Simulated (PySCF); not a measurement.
## A series of derivatives of C[SiH2]SC1(C)CC1

Parent skeleton `[CH3:1][SiH2:2][S:3][C:4]1([CH3:5])[CH2:6][CH2:7]1`; one hydrogen on atom 2 is replaced by X. Hydrogens on one atom are averaged.

All values are calculated (PySCF): GFN2-xTB geometry, shieldings: GIAO PBE0/pcSseg-1. No relativistic terms, a single conformation, no solvent model, averaged over atoms made equivalent by symmetry, fast rotation or ring inversion.

Referencing at the same level of theory: 13C, 29Si, 1H vs TMS; 33S vs CS2.

Parent (X = H): C1 -7.3, Si2 -32.0, S3 -75.8, C4 24.2, C5 28.9, C6 19.4, C7 19.4, H(C1) 0.32, H(Si2) 4.93 ppm. Effects are Δδ = δ(X) − δ(H), positive for deshielding.

Known members:
| X | C1 | Si2 | S3 | C4 | C5 | C6 | C7 | H(C1) | H(Si2) |
| --- | --- | --- | --- | --- | --- | --- | --- | --- | --- |
| CH3 | +5.9 | +29.2 | +29.4 | +0.4 | +0.5 | -0.3 | -0.3 | +0.01 | +0.40 |
| SCH3 | +7.4 | +45.2 | +34.8 | +0.1 | +0.9 | +1.0 | -1.1 | +0.27 | +1.08 |

Four more derivatives gave (Δδ, ppm):
```json
{"compound": "1", "C1": "+5.6", "Si2": "+43.8", "S3": "+46.7", "C4": "+1.9", "C5": "+1.2", "C6": "-0.2", "C7": "-0.6", "H(C1)": "+0.28", "H(Si2)": "+0.97"}
{"compound": "2", "C1": "+11.2", "Si2": "+40.6", "S3": "+39.4", "C4": "+1.5", "C5": "+0.9", "C6": "+1.0", "C7": "-1.4", "H(C1)": "+0.33", "H(Si2)": "+1.04"}
{"compound": "3", "C1": "+4.5", "Si2": "+32.2", "S3": "+24.4", "C4": "+0.0", "C5": "+0.4", "C6": "+1.6", "C7": "-1.7", "H(C1)": "+0.10", "H(Si2)": "+0.27"}
{"compound": "4", "C1": "+9.9", "Si2": "+30.8", "S3": "+38.8", "C4": "+0.5", "C5": "+2.9", "C6": "+0.0", "C7": "-0.2", "H(C1)": "+0.31", "H(Si2)": "+0.51"}
```

Their substituents are C2H5, OCHO, PH2, SH. Which is which?

Results:

1: X = OCHO (C[Si@@H](OC=O)SC1(C)CC1); 2: X = SH (C[Si@H](S)SC1(C)CC1); 3: X = C2H5 (CC[Si@@H](C)SC1(C)CC1); 4: X = PH2 (C[Si@@H](P)SC1(C)CC1).

Time and hardware: 7 timed runs behind this (PBE0/pcSseg-1 NMR shielding; inputs of 19 to 25 atoms) took 61 s to 2.3 min of wall time each (median 90 s), on one thread of Arm Neoverse N1 or Arm Neoverse V1. The hosts were shared with other jobs.
